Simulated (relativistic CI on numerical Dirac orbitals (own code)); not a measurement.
# Sensitivity of the levels of Fl89+ to α and to the nuclear radius

Computed by Dirac-Coulomb-Breit CI, separate exchange-only KLI orbitals for each configuration, derivatives by finite differences, unscaled Slater integrals, QED left out (own radial code, finite nucleus).

CI space (outside the closed core [Ne]): 3s2.3p6.3d7, 3s2.3p5.3d8, 3s2.3p4.3d9, 3s.3p6.3d8, 3p6.3d9, 3s2.3p6.3d6.4s, 3s.3p5.3d9, 3s2.3p6.3d6.4p. Levels of other configurations are missing.

With x = (α/α₀)² − 1 an excitation energy changes as ω = ω₀ + qx; K = 2q/ω₀ is the relative enhancement. Terms are leading LS components, so labels can repeat. The field-shift factor is F = δν/δ⟨r²⟩ for the transition from the lowest level.

Lowest level 3s2.3p6.3d7 4F_9/2.

```csv
Level,ω₀ (cm⁻¹),q (cm⁻¹),K,F (GHz/fm²)
3s2.3p6.3d7 2P_3/2,204463,43590,0.426,6.7
3s2.3p6.3d7 2D_5/2,325382,55850,0.343,26.6
3s2.3p6.3d7 4F_7/2,4218593,4.482e+06,2.12,1400
3s2.3p6.3d7 4F_9/2,4282294,4.447e+06,2.08,1400
3s2.3p6.3d7 4P_3/2,4375806,4.511e+06,2.06,1420
3s2.3p6.3d7 2H_11/2,4385312,4.42e+06,2.02,1410
3s2.3p6.3d7 4P_5/2,4409095,4.504e+06,2.04,1410
3s2.3p6.3d7 2P_1/2,4413982,4.501e+06,2.04,1400
3s2.3p6.3d7 2F_7/2,4526786,4.473e+06,1.98,1420
3s2.3p6.3d7 2F_5/2,4579267,4.49e+06,1.96,1420
3s2.3p6.3d7 2D_3/2,4866993,4.525e+06,1.86,1450
3s2.3p6.3d7 4F_5/2,8525895,8.968e+06,2.1,2810
3s2.3p6.3d7 4P_3/2,8600577,8.984e+06,2.09,2810
```

At this charge energies of transitions that change n are usually good to better than 1 %, and those within a shell (Δn = 0) to a few per cent.
